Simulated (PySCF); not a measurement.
## Dipole response of At⁺ (astatine, charge +1)

[Xe] 4f14 5d10 6s2 6p4, high-spin 3P determinant. Computed with PySCF 2.14 in aug-cc-pVQZ-PP with one added diffuse shell each of s, p, d, f, g type with ECP60MDF (8s8p6d4f3g, 117 functions), with a scalar-relativistic core potential. Coupled (time-dependent) response in atomic units; α is the mean over directions.

```json
{"method": "r2SCANh", "mean α (bohr³)": "23.98", "α xx, yy, zz": "22.98, 25.98, 22.98", "C₆ (like pair)": "244.5", "S(−4)": "95.46"}
```

S(−4) is the Cauchy moment in α(ω) = α(0) + S(−4) ω² + …

Spin-orbit coupling is absent.

α(iu) at r2SCANh:

```
u (hartree)  α(iu) (bohr³)
          0          23.98
     0.0500          23.74
      0.100          23.07
      0.200          20.78
      0.300          17.98
      0.500          12.92
      0.750          8.744
       1.00          6.288
       1.50          3.786
       2.00          2.595
       3.00          1.478
       5.00         0.6716
```

For an ion, C₆ is the dispersion term alone; charge-induced terms of lower order in 1/R come first.

The components differ because the open shell of this determinant is not spherical; for a pure term their mean is the scalar polarisability.

Energies and moments cover only the electrons outside the core potential. Spin-orbit coupling is strong in this species (close to jj coupling), so the high-spin LS determinant is a model state, not a physical level.
